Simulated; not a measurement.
Input:

Input:
```yaml
crystal:
  periodic: [false, false, false]
  atoms:
    - {symbol: O, position_ang: [1.44913498, 0.03865306, -0.14248464]}
    - {symbol: S, position_ang: [0.00196946, 0.00005253, -0.00019365]}
    - {symbol: F, position_ang: [-0.70021681, 1.55096580, -0.06442035]}
    - {symbol: F, position_ang: [-0.59140444, -1.58541747, 0.19141763]}
basis:
  gaussian:
    orbitals: def2-TZVPD
hamiltonian:
  xc: {name: B97M-V}
magnetization: {spin_polarized: true, initial_magnetization: 2}
output: {forces: true}
```

**Question.** Predict the final energy.

**Answer.** -672.90911 Eh (B97M-V/def2-TZVPD), for triplet SOF₂ (unrestricted, ⟨S²⟩ = 2.009) at this planar C2v geometry; the molecule's ground state is a pyramidal singlet. The basis has 166 functions.
